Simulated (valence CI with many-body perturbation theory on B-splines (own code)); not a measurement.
The numbers below are computed, except where a source is named.
## From CI to CI+MBPT in Bk⁶³⁺

Level of theory: configuration interaction combined with many-body perturbation theory (CI+MBPT): six valence electrons over a frozen Dirac-Fock core [Ar] 3d10, a basis of 9 s, 9 p, 8 d, 6 f, 3 g, 1 h functions for each j, with the one-electron correlation potential Σ1 (screened to all orders), the two-electron term Σ2, the three-electron term Σ3, Breit, model QED; selected single and double excitations, second order for the rest, scaled by the run's own slope (own B-spline code, finite nucleus).

No measured spectrum was set against this ion. As an estimate, large intervals hold to a few tenths of a per cent, small ones and those within an open d or f shell to about a per cent. Among the levels kept, up to 690 cm⁻¹ of a level comes from second order outside the variational space, and about a tenth of that is noise between levels of different J, which matters for small intervals.

Each rung adds one term. CI alone is the Dirac-Coulomb CI over the frozen core; QED comes last and gives the full result, which names the levels. Energies are above (4s^2 4p1/2^2 4p3/2^2) J=2 on the same rung, in eV.

Levels are named by their leading jj configuration (3d3/2^4 stands for four electrons in 3d with j = 3/2), which in mixed levels can hold well under half, so a name can repeat and another be missing. Letters in brackets count levels of one name in rising energy.

| Level | CI alone | Σ1 | Σ2 | Σ3 | Breit | QED | Full |
| --- | --- | --- | --- | --- | --- | --- | --- |
| (4s^2 4p1/2^2 4p3/2^2) J=0 | 13.17 | +0.001 | -0.108 | -0.047 | +0.129 | -0.010 | 13.14 |
| (4s^2 4p1/2^2 4p3/2 4d3/2) J=2 | 240.83 | -0.376 | -0.306 | +0.055 | -0.443 | -0.951 | 238.81 |
| (4s^2 4p1/2^2 4p3/2 4d3/2) J=0 | 245.15 | -0.374 | -0.329 | +0.054 | -0.255 | -0.955 | 243.29 |
| (4s^2 4p1/2^2 4p3/2 4d3/2) J=1 | 246.70 | -0.374 | -0.416 | +0.041 | -0.427 | -0.960 | 244.56 |
| (4s^2 4p1/2^2 4p3/2 4d3/2) J=3 | 247.17 | -0.374 | -0.340 | +0.029 | -0.587 | -0.947 | 244.96 |
| (4s^2 4p1/2^2 4p3/2 4d5/2) J=4 | 326.33 | -0.164 | -0.353 | +0.061 | -1.975 | -0.759 | 323.14 |
| (4s^2 4p1/2^2 4p3/2 4d5/2) J=2 | 333.20 | -0.162 | -0.662 | +0.044 | -1.871 | -0.772 | 329.78 |
| (4s^2 4p1/2^2 4p3/2 4d5/2) J=3 | 348.54 | -0.164 | -1.220 | -0.034 | -1.934 | -0.765 | 344.43 |
| (4s^2 4p1/2^2 4p3/2 4d5/2) J=1 | 354.15 | -0.162 | -1.030 | -0.064 | -1.728 | -0.766 | 350.40 |
| (4s^2 4p1/2 4p3/2^3) J=1 | 410.70 | +0.560 | +0.586 | +0.015 | -4.312 | +0.154 | 407.71 |
| (4s^2 4p1/2 4p3/2^3) J=2 | 417.04 | +0.560 | +0.488 | -0.010 | -4.411 | +0.157 | 413.83 |
| (4s^2 4p1/2^2 4d3/2^2) J=2 | 486.51 | -0.749 | -0.679 | +0.097 | -0.885 | -1.900 | 482.39 |
| (4s^2 4p1/2^2 4d3/2^2) J=0 | 500.37 | -0.746 | -0.830 | +0.044 | -0.662 | -1.899 | 496.28 |
| (4s^2 4p1/2^2 4d3/2 4d5/2) J=3 | 576.63 | -0.517 | -0.969 | +0.085 | -2.369 | -1.664 | 571.19 |
| (4s^2 4p1/2^2 4d3/2 4d5/2) J=4 | 579.99 | -0.475 | -0.811 | +0.075 | -2.547 | -1.566 | 574.67 |
| (4s^2 4p1/2^2 4d3/2 4d5/2) J=2 | 582.89 | -0.519 | -1.117 | +0.067 | -2.329 | -1.676 | 577.31 |
| (4s 4p1/2^2 4p3/2^3) J=2 | 582.54 | +0.349 | +0.175 | +0.094 | -1.542 | -3.256 | 578.36 |
| (4s^2 4p1/2^2 4d3/2 4d5/2) J=1 | 586.91 | -0.535 | -1.285 | +0.059 | -2.110 | -1.718 | 581.32 |
| (4s 4p1/2^2 4p3/2^3) J=1 | 601.43 | +0.338 | -0.278 | +0.064 | -1.708 | -3.061 | 596.79 |
| (4s^2 4p1/2^2 4p3/2 4f5/2) J=3 | 603.03 | -0.267 | -0.964 | -0.276 | -2.601 | -1.026 | 597.90 |
| (4s^2 4p1/2^2 4p3/2 4f5/2) J=2 | 608.01 | -0.260 | -0.974 | -0.317 | -2.570 | -1.008 | 602.88 |
| (4s^2 4p1/2^2 4p3/2 4f5/2) J=1 | 610.35 | -0.245 | -0.925 | -0.331 | -2.435 | -0.980 | 605.43 |
| (4s^2 4p1/2^2 4p3/2 4f5/2) J=4 | 615.70 | -0.267 | -1.214 | -0.342 | -2.910 | -1.068 | 609.89 |
| (4s^2 4p1/2^2 4p3/2 4f7/2) J=5 | 633.27 | -0.089 | -0.804 | -0.343 | -3.703 | -0.879 | 627.45 |
| (4s^2 4p1/2^2 4p3/2 4f7/2) J=3 | 633.32 | -0.092 | -0.851 | -0.336 | -3.512 | -0.886 | 627.65 |
| (4s^2 4p1/2^2 4p3/2 4f7/2) J=4 | 634.60 | -0.152 | -0.831 | -0.317 | -3.486 | -0.989 | 628.83 |
| (4s^2 4p1/2^2 4p3/2 4f7/2) J=2 | 644.22 | -0.105 | -0.916 | -0.396 | -3.372 | -0.922 | 638.50 |
| (4s^2 4p1/2 4p3/2^2 4d3/2) J=2 [a] | 644.76 | +0.185 | +0.338 | +0.109 | -4.903 | -0.794 | 639.70 |
| (4s^2 4p1/2 4p3/2^2 4d3/2) J=1 [a] | 645.03 | +0.188 | +0.241 | +0.107 | -4.765 | -0.846 | 639.95 |
| (4s^2 4p1/2 4p3/2^2 4d3/2) J=0 | 646.08 | +0.185 | +0.264 | +0.110 | -4.853 | -0.795 | 640.99 |
| (4s^2 4p1/2 4p3/2^2 4d3/2) J=3 [a] | 650.82 | +0.186 | +0.279 | +0.083 | -5.095 | -0.790 | 645.48 |

The middle columns are the shifts that each term adds.

(1) How does the ionisation energy move along the ladder, and which term matters most?

Answers

(1) CI alone 4371.1, + Σ1 4372.8, + Σ2 4373.6, + Σ3 4372.9, + Breit 4368.8, + QED 4368.1 eV. The largest step is Breit, -4.1 eV. NIST lists 4365 ± 19 eV (theoretical).

Timing: the run behind this took 12 min of wall time on one thread of Intel Xeon at 2.3 GHz. The host was shared, so the time is rough.
